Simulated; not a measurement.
Molecule: CH3AlCl2O (charge 0, singlet). SMILES: C[O][Al]([Cl])[Cl]

Atoms: C1, O2, Al3, Cl4, Cl5, H6, H7, H8. Bonds: C1-O2, C1-H6, C1-H7, C1-H8, O2-Al3, Al3-Cl4, Al3-Cl5.

Optimised bond lengths (Å) and angles (degrees) at several levels: HF/def2-TZVP with the program; SVWN5/def2-TZVP with the program; PBE/def2-TZVP with the program; r2SCAN/def2-TZVP with the program; B3LYP-D3(BJ)/def2-TZVP with the program; PBE0/def2-TZVP with the program; wB97X-V/def2-TZVP with the program.

```csv
coordinate,HF/def2-TZVP,SVWN5/def2-TZVP,PBE/def2-TZVP,r2SCAN/def2-TZVP,B3LYP-D3(BJ)/def2-TZVP,PBE0/def2-TZVP,wB97X-V/def2-TZVP
C1-O2,1.390,___,1.419,1.413,1.413,1.402,1.412
C1-H6,1.084,___,1.101,1.094,1.092,1.094,1.094
C1-H8,1.085,___,1.103,1.096,1.094,1.095,1.096
O2-Al3,1.640,___,1.685,1.668,1.668,1.664,1.667
Al3-Cl4,2.084,___,2.097,2.083,2.089,2.081,2.081
Al3-Cl5,2.076,___,2.086,2.073,2.079,2.072,2.071
O2-C1-H6,109.8,___,109.4,109.4,109.4,109.7,109.5
O2-C1-H8,111.7,___,112.6,112.2,112.1,112.4,112.0
```

Task: Some entries are withheld; supply them.

Result: 
- C1-O2, SVWN5/def2-TZVP: 1.397
- C1-H6, SVWN5/def2-TZVP: 1.104
- C1-H8, SVWN5/def2-TZVP: 1.107
- O2-Al3, SVWN5/def2-TZVP: 1.665
- Al3-Cl4, SVWN5/def2-TZVP: 2.073
- Al3-Cl5, SVWN5/def2-TZVP: 2.062
- O2-C1-H6, SVWN5/def2-TZVP: 109.9
- O2-C1-H8, SVWN5/def2-TZVP: 112.5
